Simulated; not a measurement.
Reactions of H7NOSiSn (`[NH2][SnH2][SiH2]O`).

Gas-phase electronic energies from the program, PBE0-D4/def2-TZVP geometries. CBS: MP2 limit from def2 TZ/QZ plus the TZ coupled-cluster correction, frozen cores. This one scheme is used for every species, atoms too. Functionals use def2-TZVPP. No spin–orbit coupling; open shells (•) take unrestricted orbitals. Spin–orbit coupling would lower the free atoms: a little for O, Si; strongly for Sn. Elements past krypton have def2 core potentials. Bonds to As, Sn are less sure, by a few kJ/mol each and by 10 to 20 or more in all where they break to atoms, as the def2 sets lack core-valence functions. Scalar relativity is left out up to krypton. Each species was taken in one conformer, which may not be the lowest.

| reaction | ωB97X-V (kJ/mol) | CCSD(T)/CBS(def2) (kJ/mol) |
| --- | --- | --- |
| `[NH2][SnH2][SiH2]O` + `N=C=O` → `O=C=N[SiH2]O` + `[NH2][SnH3]` | -78 | -74 |
| `[NH2][SnH2][SiH2]O` + `OC[AsH2]` → `[NH2][SnH2][OH]` + `O[SiH2]C[AsH2]` | -105 | -113 |
| `[NH2][SnH2][SiH2]O` + HCl → `O[SiH2][SnH2][Cl]` + NH₃ | -103 | -100 |
| `[NH2][SnH2][SiH2]O` → `N[SiH2][O][SnH3]` | -88 | -84 |
| `[NH2][SnH2][SiH2]O` + `C[SiH3]` → `[NH2][SnH2][CH2][SiH3]` + `O[SiH3]` | 39 | 35 |
| `[NH2][SnH2][SiH2]O` → `[NH2][SnH2][OH]` + `[SiH2]` | 334 | 326 |
| `[NH2][SnH2][SiH2]O` + NH₃ → `[NH2][SnH2][NH2]` + `O[SiH3]` | 29 | 30 |
| `[NH2][SnH2][SiH2]O` → 7 H• + N• + O• + Si• + Sn• | 3363 | 3364 |
| `[NH2][SnH2][SiH2]O` + `[SiH3]C[SiH]1CO1` → `[NH2][SnH2][CH2][SiH3]` + `O[SiH2][SiH]1CO1` | 51 | 50 |

Largest T1 diagnostic: 0.018, for `N=C=O`.

Wall-clock times of runs on species here (2 to 13 atoms): PBE0-D4/def2-TZVPP single point (18 runs), 0.2 to 4.2 s each; wB97X-V/def2-TZVPP single point (18 runs), 0.6 to 11 s each; PBE0-D4/def2-TZVP relaxation (18 runs), 0.65 s to 3.1 min each; CCSD(T)/def2-TZVPP single point (18 runs), 0.25 s to 6 min each. They ran on 2 to 4 threads of various AMD EPYC, Arm Neoverse and Intel Xeon processors (where recorded). Some hosts were shared, so the times are rough. The program was a development build.
